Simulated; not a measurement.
Pa IV, configuration [Hg] 5f2 6p4 7s2 (not the ground configuration).

Method: scalar-relativistic Kohn-Sham, LDA (Slater exchange, Perdew-Wang correlation), spin-polarised, spherical densities, finite nucleus; open shells are filled with parallel spins first (spin-orbit coupling, left out, can overturn this in heavy ions); Fermi nuclear charge, rms radius 5.6995 fm; computed with a radial shooting solver on a logarithmic mesh with Libxc functionals.

Energy parts (eV):
| part | energy |
|---|---|
| total | -739440.27 |
| kinetic | 864408.80 |
| electron-nucleus | -1864928.37 |
| Hartree | 273268.94 |
| exchange-correlation | -12189.64 |

Orbitals (lengths in bohr, moments of r in powers of bohr):
[
 {"orbital": "1s up", "occ.": "1", "eigenvalue (eV)": "-112837.0", "<r^4>": "2.082e-07", "<1/r>": "120.1"},
 {"orbital": "1s down", "occ.": "1", "eigenvalue (eV)": "-112836.9", "<r^4>": "2.082e-07", "<1/r>": "120.1"},
 {"orbital": "2s up", "occ.": "1", "eigenvalue (eV)": "-21039.40", "<r^4>": "0.00002866", "<1/r>": "28.31"},
 {"orbital": "2s down", "occ.": "1", "eigenvalue (eV)": "-21039.34", "<r^4>": "0.00002866", "<1/r>": "28.31"},
 {"orbital": "2p up", "occ.": "3", "eigenvalue (eV)": "-17569.52", "<r^4>": "0.00002575", "<1/r>": "23.81"},
 {"orbital": "2p down", "occ.": "3", "eigenvalue (eV)": "-17569.45", "<r^4>": "0.00002575", "<1/r>": "23.81"},
 {"orbital": "3s up", "occ.": "1", "eigenvalue (eV)": "-5315.179", "<r^4>": "0.001012", "<1/r>": "10.45"},
 {"orbital": "3s down", "occ.": "1", "eigenvalue (eV)": "-5314.950", "<r^4>": "0.001012", "<1/r>": "10.45"},
 {"orbital": "3p up", "occ.": "3", "eigenvalue (eV)": "-4348.678", "<r^4>": "0.001195", "<1/r>": "9.178"},
 {"orbital": "3p down", "occ.": "3", "eigenvalue (eV)": "-4348.439", "<r^4>": "0.001195", "<1/r>": "9.178"},
 {"orbital": "3d up", "occ.": "5", "eigenvalue (eV)": "-3491.418", "<r^4>": "0.0009215", "<1/r>": "8.529"},
 {"orbital": "3d down", "occ.": "5", "eigenvalue (eV)": "-3491.218", "<r^4>": "0.0009214", "<1/r>": "8.529"},
 {"orbital": "4s up", "occ.": "1", "eigenvalue (eV)": "-1366.776", "<r^4>": "0.02063", "<1/r>": "4.558"},
 {"orbital": "4s down", "occ.": "1", "eigenvalue (eV)": "-1366.557", "<r^4>": "0.02062", "<1/r>": "4.558"},
 {"orbital": "4p up", "occ.": "3", "eigenvalue (eV)": "-1050.642", "<r^4>": "0.02850", "<1/r>": "4.021"},
 {"orbital": "4p down", "occ.": "3", "eigenvalue (eV)": "-1050.426", "<r^4>": "0.02849", "<1/r>": "4.021"},
 {"orbital": "4d up", "occ.": "5", "eigenvalue (eV)": "-726.4969", "<r^4>": "0.03600", "<1/r>": "3.633"},
 {"orbital": "4d down", "occ.": "5", "eigenvalue (eV)": "-726.2638", "<r^4>": "0.03598", "<1/r>": "3.633"},
 {"orbital": "4f up", "occ.": "7", "eigenvalue (eV)": "-380.8949", "<r^4>": "0.04256", "<1/r>": "3.287"},
 {"orbital": "4f down", "occ.": "7", "eigenvalue (eV)": "-380.6048", "<r^4>": "0.04247", "<1/r>": "3.288"},
 {"orbital": "5s up", "occ.": "1", "eigenvalue (eV)": "-326.0312", "<r^4>": "0.3795", "<1/r>": "2.048"},
 {"orbital": "5s down", "occ.": "1", "eigenvalue (eV)": "-325.1941", "<r^4>": "0.3777", "<1/r>": "2.050"},
 {"orbital": "5p up", "occ.": "3", "eigenvalue (eV)": "-228.6756", "<r^4>": "0.6273", "<1/r>": "1.768"},
 {"orbital": "5p down", "occ.": "3", "eigenvalue (eV)": "-227.6259", "<r^4>": "0.6219", "<1/r>": "1.771"},
 {"orbital": "5d up", "occ.": "5", "eigenvalue (eV)": "-124.9743", "<r^4>": "1.314", "<1/r>": "1.458"},
 {"orbital": "5d down", "occ.": "5", "eigenvalue (eV)": "-123.5670", "<r^4>": "1.291", "<1/r>": "1.464"},
 {"orbital": "5f up", "occ.": "2", "eigenvalue (eV)": "-33.0394", "<r^4>": "9.918", "<1/r>": "0.9328"},
 {"orbital": "5f down", "occ.": "0", "eigenvalue (eV)": "-30.9481", "<r^4>": "10.44", "<1/r>": "0.9364"},
 {"orbital": "6s up", "occ.": "1", "eigenvalue (eV)": "-76.7771", "<r^4>": "8.294", "<1/r>": "0.8909"},
 {"orbital": "6s down", "occ.": "1", "eigenvalue (eV)": "-74.2913", "<r^4>": "8.382", "<1/r>": "0.8920"},
 {"orbital": "6p up", "occ.": "3", "eigenvalue (eV)": "-52.0380", "<r^4>": "17.22", "<1/r>": "0.7335"},
 {"orbital": "6p down", "occ.": "1", "eigenvalue (eV)": "-49.6605", "<r^4>": "18.12", "<1/r>": "0.7272"},
 {"orbital": "7s up", "occ.": "1", "eigenvalue (eV)": "-25.2439", "<r^4>": "162.2", "<1/r>": "0.4086"},
 {"orbital": "7s down", "occ.": "1", "eigenvalue (eV)": "-24.6099", "<r^4>": "174.5", "<1/r>": "0.3987"}
]

The highest occupied level is 7s down at -24.610 eV. The configuration is held as typed, so some empty levels lie below it. Summed over all electrons, <r^2> = 65.15 bohr^2, which gives a Langevin (diamagnetic) susceptibility term of -51.6 x 10^-6 cm^3/mol.

Run on one thread of a shared host, so times are rough (Intel(R) Xeon(R) Platinum 8488C): 0.34 s of CPU time, 0.37 s wall, 15 iterations on 2297 mesh points.
